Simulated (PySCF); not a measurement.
Pt(Cp)(Me)3 (C₈H₁₄Pt), SMILES [CH3][Pt+]([CH3])[CH3].c1cc[cH-]c1 (of its parts, which are bonded in the computed structure), neutral, multiplicity 1.

Geometry optimised at B3LYP-D3(BJ)/def2-SVP. The geometry has at least one imaginary mode, so it is a saddle point at that level. The multiplicity is an assumed one; no other spin state was optimised. The isomer is the one that the SMILES or the coordinates give; other isomers of the formula were not compared. The def2 effective core potentials stand for the cores of Pt; spin–orbit coupling is left out.

Level of theory: PySCF with M06-2X/def2-SVP.

Computed frontier levels, gap, dipole moment and polarisability:
- highest occupied level: -7.27 eV
- lowest empty level: 0.48 eV
- orbital gap: 7.75 eV
- dipole moment: 0.24 D
- quadrupole, principal values (traceless, Buckingham form, about the centre of nuclear charge): -7.31, 3.37, 3.93 D·Å
- mean static polarisability: 121.9 bohr³ (18.06 Å³)
- polarisability, principal values: 111.4, 111.8, 142.4 bohr³
